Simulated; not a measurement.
Cost and result up the ladder for AlH2(CF3) (CH₂AlF₃) (7 atoms). Charge 0, multiplicity 1. Geometry: PBE-D4/def2-SVP.

Cartesian coordinates in Å:
```
Al 0.0688 0.4992 -1.0560
H -0.0167 -0.4616 -2.3244
H 0.1308 2.0900 -1.1245
C 0.0014 -0.3661 0.7774
F 0.5706 -1.6034 0.8360
F -1.3230 -0.5294 1.1181
F 0.5680 0.3713 1.7735
```

The program on 4 threads of Intel Xeon Platinum 8259CL on a shared host. Times are rough, and most runs start from the orbitals of an earlier one. CAM-B3LYP-D4/def2-TZVP serves as the yardstick here, not as an exact answer. Differences are given only for rows in sets of like size (and for xTB, whose basis is part of the method), since another set adds its own error. Binding counts from free atoms at the same level (Al doublet, H doublet, C triplet, F doublet; other spins of the atoms weren't run), without zero-point energy or a counterpoise term.

LC-ωPBE has ω = 0.4 bohr⁻¹. Correlated methods freeze 9 core orbitals.

Correlated methods converge slowly with the basis.

```
                               level  functions  binding energy per atom (eV)  difference from CAM-B3LYP-D4/def2-TZVP (eV)
                     PBE-D4/def2-SVP         84                          3.62                                            –
                   PBE0-D4/def2-TZVP        173                          3.40                                        -0.04
                    B97M-V/def2-TZVP        173                          3.44                                         0.00
                    PBE-D4/def2-TZVP        173                          3.54                                         0.10
                  CCSD(T)/def2-TZVPP        194                          3.31                                        -0.13
                    PBE0-D4/def2-SVP         84                          3.46                                            –
                 r2SCAN-D4/def2-TZVP        173                          3.44                                         0.00
                        HF/def2-TZVP        173                          2.33                                        -1.11
                  BHLYP-D4/def2-TZVP        173                          3.22                                        -0.23
                       MP2/def2-TZVP        173                          3.42                                        -0.02
                   BLYP-D4/def2-TZVP        173                          3.44                                         0.00
CAM-B3LYP-D4/def2-TZVP (with forces)        173                          3.44                                         0.00
                   LC-ωPBE/def2-TZVP        173                          3.44                                         0.00
```

Question: Estimate how long each takes.

Answer: PBE-D4/def2-SVP 0.6 s; PBE0-D4/def2-SVP 0.8 s; HF/def2-TZVP 1.2 s; BLYP-D4/def2-TZVP 1.3 s; PBE-D4/def2-TZVP 1.4 s; BHLYP-D4/def2-TZVP 1.8 s; LC-ωPBE/def2-TZVP 2 s; MP2/def2-TZVP 2.1 s; PBE0-D4/def2-TZVP 2.4 s; r2SCAN-D4/def2-TZVP 2.4 s; CAM-B3LYP-D4/def2-TZVP (with forces) 3 s; B97M-V/def2-TZVP 4.3 s; CCSD(T)/def2-TZVPP 44 s. On shared hardware such times vary by a factor of up to 3.
